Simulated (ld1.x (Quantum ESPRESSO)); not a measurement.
## Before and after: TM potential for uranium (U)

ld1.x (Quantum ESPRESSO) 7.5 input, shortened:

```
&input
   title='U', zed=92., rel=1, dft='PBE', iswitch=3,
   config='[Rn] 5f2 6d2 7s2 7p0'
 /
 &inputp
   pseudotype=2, tm=.true., lloc=0,
   nlcc=.false.
 /
4
6P  2  1   6.00   0.00  1.95  1.95  0.0
6D  3  2   2.00   0.00  3.60  3.60  0.0
5F  4  3   2.00   0.00  1.55  1.55  0.0
6S  1  0   2.00   0.00  1.50  1.50  0.0
 &test
   configts(1)='5f2 6s2 6p6 6d2 7s2 7p0'
 /
```

Occupied shells without a wave of their own: 7s. They enter only through the test configuration that unscreens the potential.

Change: core correction a·sin(br)/r model core inside 1.64 bohr (7s counted twice).

Cutoffs: the cutoffs (Ry, on a coarse ladder) from which the occupation-weighted sum of valence levels, in a spherical-Bessel basis at the reference potential, stays within 10 and 1 mRy of its value at 400 Ry; they do not see the model core or the augmentation charge, which bear on the density cutoff. Errors are all-electron minus pseudo energies relative to the spin-unpolarised reference configuration.

Problem. What does the change do?

Solution. The potential gets neither clearly harder nor softer (100 Ry and 110 Ry → 100 Ry and 110 Ry); the number of tests that count goes from 7 to 4; of the 4 tests that both files solve, the error grows in 4 and shrinks in 0 by more than 15 % and 0.3 meV (median size 233.5 → 600.1 meV); neither file shows a bound ghost at the reference potential, the only one tested. In the changed file ld1.x takes every shell without a wave as core, so the model core holds the 7s electrons as well and exchange and correlation see them twice. This cancels in the reference configuration, but the file is broken for other ones, and its errors say nothing about a proper core correction. A model core, the more so a compact one, raises the density cutoff, which this test does not measure.

```tsv
quantity	base	changed
cutoff, loose	100 Ry	100 Ry
cutoff, tight	110 Ry	110 Ry
bound ghosts	none	none
largest miss of a reference level, eV	0.08	0.08
tests counted (converged, no solver errors)	7 of 7	4 of 7
error for 5f3 6s2 6p6 6d1 7s0 7p0, meV [ΔE 16.60 eV]	-282	-825
error for 5f2 6s2 6p6 6d0 7s0 7p0, meV [ΔE 67.42 eV]	-452	-1506
error for 5f3 6s2 6p6 6d1 7s0 7p2, meV [ΔE 4.40 eV]	-185	-375
error for 5f2 6s2 6p6 6d1 7s2 7p0, meV [ΔE 6.34 eV]	-4.6	-51
s: phases at 3.89 bohr within 0.05 rad from the reference energy up to (Ry; the scan ends near 5)	-0.5	-0.5
p: phases at 3.89 bohr within 0.05 rad from the reference energy up to (Ry; the scan ends near 5)	2.9	2.9
d: phases at 3.89 bohr within 0.05 rad from the reference energy up to (Ry; the scan ends near 5)	1.1	1.1
f: phases at 3.89 bohr within 0.05 rad from the reference energy up to (Ry; the scan ends near 5)	3.3	3.3
```

Base: The 7s level has no wave, so the channel is fitted at the deeper level alone: the likely source of the large errors. Changed file: Tests not counted: 5f3 6s2 6p6 6d1 7s2 7p0 (pseudo-atom not self-consistent, printed error -1374 eV); 5f3 6s2 6p6 6d1 7s1 7p0 (pseudo-atom not self-consistent, printed error -1369 eV); 5f3 6s2 6p6 6d1 7s1 7p1 (solver errors, printed error -1361 eV). These tests converged, but a pseudo level misses the all-electron one widely, so the file describes the atom poorly there or has found another state: 5f3 6s2 6p6 6d1 7s0 7p0: empty 7s by 10.4 eV.

The phases are scanned on a grid, which can step over a narrow ghost, so a range of agreement may be shorter than given.

Run times: of two timed runs behind this, the shorter took 4 s of wall time and the longer 9.6 s, on one thread (processor not recorded).
